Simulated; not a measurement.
Question: All-electron atom: the dubnium ion Db3+ in [Rn] 5f14 6d2 (the NIST ground configuration). Calculated with a radial shooting solver on a logarithmic mesh with Libxc functionals: scalar-relativistic Kohn-Sham, SCAN, spin-polarised, spherical densities, finite nucleus; open shells are filled with parallel spins first (spin-orbit coupling, left out, can overturn this in heavy ions); meta-GGA in the generalised Kohn-Sham scheme; Fermi nuclear charge, rms radius 5.96 fm (estimated from 0.836 A^(1/3) + 0.57 fm). Some entries of the table are withheld. Estimate them.

orbital,occ.,eigenvalue (hartree),<1/r> (bohr^-1)
1s down,1,-5946.623,159.7
1s up,1,-5946.623,159.7
2s up,1,-1176.001,37.76
2s down,1,-1175.999,37.76
2p up,3,-921.7000,28.73
2p down,3,-921.6988,28.73
3s up,1,-310.5105,13.67
3s down,1,-310.5103,13.67
3p up,3,-241.7373,11.20
3p down,3,-241.7370,11.20
3d up,5,-193.9251,10.19
3d down,5,-193.9242,10.19
4s up,1,-86.22637,5.985
4s down,1,-86.22470,5.985
4p up,3,-63.85628,5.045
4p down,3,-63.85507,5.045
4d up,5,-45.54826,4.534
4d down,5,-45.54676,4.534
4f up,7,-27.69534,4.185
4f down,7,-27.69385,4.185
5s up,1,-21.45524,2.790
5s down,1,-21.44966,2.790
5p up,3,-14.20248,2.344
5p down,3,-14.19860,2.343
5d up,5,-7.75305,1.986
5d down,5,-7.75005,1.986
6s up,1,(1),1.197
6s down,1,(2),1.202
6p up,3,(3),0.9131
6p down,3,(4),0.9212
5f up,7,-1.87206,(5)
5f down,7,-1.86152,(6)
6d up,2,-1.03956,0.6145

Answer: 
(1) 6s up eigenvalue (hartree): -4.06076
(2) 6s down eigenvalue (hartree): -4.04008
(3) 6p up eigenvalue (hartree): -2.36481
(4) 6p down eigenvalue (hartree): -2.32670
(5) 5f up <1/r> (bohr^-1): 1.467
(6) 5f down <1/r> (bohr^-1): 1.474

The calculation behind this took 0.35 s of wall time on one thread (processor not recorded).
